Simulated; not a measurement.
The numbers below are computed, except where a source is named.
Species: Rf3+. Configuration: [Rn] 5f13 7s1 7p1 (not the ground configuration). Code: a radial shooting solver on a logarithmic mesh with Libxc functionals. Model: Dirac Kohn-Sham, PBEsol, spin-unpolarised, spherical densities, point nucleus; open shells fill j = l - 1/2 first.

Unscreened Slater integrals over Kohn-Sham orbitals (eV). Large and small components are both included. Empty in this configuration: 7p3/2.

\begin{tabular}{lr}
integral & value \\ \hline
F0(7p1/2,7p1/2) & 8.2434 \\
F0(7p1/2,7s1/2) & 8.7470 \\
G1(7p1/2,7s1/2) & 5.8935 \\
F0(7p1/2,5f7/2) & 10.497 \\
G4(7p1/2,5f7/2) & 0.50396 \\
F0(7p1/2,5f5/2) & 10.520 \\
G2(7p1/2,5f5/2) & 0.53623 \\
F0(7p1/2,7p3/2) & 7.6275 \\
G2(7p1/2,7p3/2) & 3.8493 \\
F0(7s1/2,7s1/2) & 9.4100 \\
F0(7s1/2,5f7/2) & 11.836 \\
G3(7s1/2,5f7/2) & 0.68261 \\
F0(7s1/2,5f5/2) & 11.866 \\
G3(7s1/2,5f5/2) & 0.65521 \\
F0(7s1/2,7p3/2) & 7.9787 \\
G1(7s1/2,7p3/2) & 4.0453 \\
F0(5f7/2,5f7/2) & 26.653 \\
F2(5f7/2,5f7/2) & 13.370 \\
F4(5f7/2,5f7/2) & 8.7996 \\
F6(5f7/2,5f7/2) & 6.4904 \\
F0(5f7/2,5f5/2) & 27.000 \\
F2(5f7/2,5f5/2) & 13.544 \\
F4(5f7/2,5f5/2) & 8.9178 \\
G2(5f7/2,5f5/2) & 13.515 \\
G4(5f7/2,5f5/2) & 8.9021 \\
G6(5f7/2,5f5/2) & 6.5685 \\
F0(5f7/2,7p3/2) & 9.2736 \\
F2(5f7/2,7p3/2) & 1.6600 \\
G2(5f7/2,7p3/2) & 0.44029 \\
G4(5f7/2,7p3/2) & 0.39905 \\
F0(5f5/2,5f5/2) & 27.361 \\
F2(5f5/2,5f5/2) & 13.737 \\
F4(5f5/2,5f5/2) & 9.0522 \\
F0(5f5/2,7p3/2) & 9.2914 \\
F2(5f5/2,7p3/2) & 1.6177 \\
G2(5f5/2,7p3/2) & 0.42599 \\
G4(5f5/2,7p3/2) & 0.38612 \\
F0(7p3/2,7p3/2) & 7.1770 \\
F2(7p3/2,7p3/2) & 3.9926 \\
\end{tabular}

Cost: the calculation behind this took 0.23 s (wall time) on one thread (processor not recorded).
